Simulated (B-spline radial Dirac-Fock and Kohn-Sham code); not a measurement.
**L2 emission of No²⁺**

System: No²⁺, configuration [Rn] 5f14, inside a Watson sphere of charge -2 and radius 2.4 Å (a model of the Madelung potential; inside it an electron's potential energy is raised by 12.0 eV).

Level of theory: a relativistic independent-particle model: LDA orbitals of the hole state, radiative multipoles to third order, Auger rates from the Coulomb interaction with a continuum orbital, Dirac-Fock energies; a radial finite-basis atomic code.

| line | multipole | energy (eV) | width (meV) | share (%) |
| --- | --- | --- | --- | --- |
| L2-M1 | E1 | 20572.2 | 153 | 2.15 |
| L2-M3 | E2 | 22544.4 | 9.39 | 0.133 |
| L2-M4 | E1 | 23225.7 | 5270 | 74.3 |
| L2-N1 | E1 | 26153.1 | 43.4 | 0.612 |
| L2-N3 | E2 | 26782.7 | 3.06 | 0.0432 |
| L2-N4 | E1 | 27107.5 | 1290 | 18.2 |
| L2-N6 | E2 | 27610.7 | 10.4 | 0.147 |
| L2-O1 | E1 | 27762.4 | 12.3 | 0.173 |
| L2-O4 | E1 | 28089.1 | 290 | 4.09 |
| L2-P1 | E1 | 28188.0 | 2.46 | 0.0347 |

The listed lines hold 99.9 % of the radiative rate. The radiative width is 7.09 eV in the length form and 7.28 eV in the velocity form; the two differ because the transition energies are not eigenvalue differences of the potential that gave the orbitals.

Values without a named source are computed, but for edge energies of neutral atoms, which are taken from tables.
